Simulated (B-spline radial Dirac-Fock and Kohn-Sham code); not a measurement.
Bk⁵⁺: non-radiative channels of the N4 vacancy

System: berkelium as Bk⁵⁺, 1s2 2s2 2p6 3s2 3p6 3d10 4s2 4p6 4d10 4f14 5s2 5p6 5d10 5f6 6s2 6p6.

Level of theory: independent-particle radiative and Coulomb Auger rates from relativistic LDA hole-state orbitals, with Dirac-Fock energies; a B-spline atomic structure program. Kinetic energies are configuration averages from the vacuum level; the two-hole energies are estimated from single-hole states.

| transition | kinetic energy (eV) | width (meV) | share (%) |
| --- | --- | --- | --- |
| N4-N6O2 | 15.66 | 757 | 12.7 |
| N4-N7O2 | 30.30 | 113 | 1.9 |
| N4-N6O3 | 95.93 | 876 | 14.7 |
| N4-N7O3 | 110.9 | 57.0 | 1.0 |
| N4-N6O4 | 214.6 | 875 | 14.7 |
| N4-N6O5 | 226.8 | 919 | 15.5 |
| N4-N7O4 | 229.3 | 926 | 15.6 |
| N4-N6P1 | 304.8 | 179 | 3.0 |
| N4-O1O4 | 325.2 | 81.5 | 1.4 |
| N4-N6P2 | 332.9 | 143 | 2.4 |
| N4-N6P3 | 349.8 | 151 | 2.5 |
| N4-O2O4 | 404.9 | 59.4 | 1.0 |
| N4-O3O4 | 481.5 | 122 | 2.1 |
| N4-O4O4 | 599.0 | 81.0 | 1.4 |
| N4-O4O5 | 610.8 | 158 | 2.7 |
| N4-O4O7 | 738.3 | 56.4 | 0.9 |

Coster-Kronig rates are the weakest part of this model and often come out 1.5 to 2.5 times too large. The listed channels hold 93 % of the non-radiative rate. Summed by principal shells, of 5.94 eV in all: NNO 78.3 %, NOO 12.1 %, NNP 8.5 %, NOP 1.1 %.

Values without a named source are computed, but for edge energies of neutral atoms, which are taken from tables.
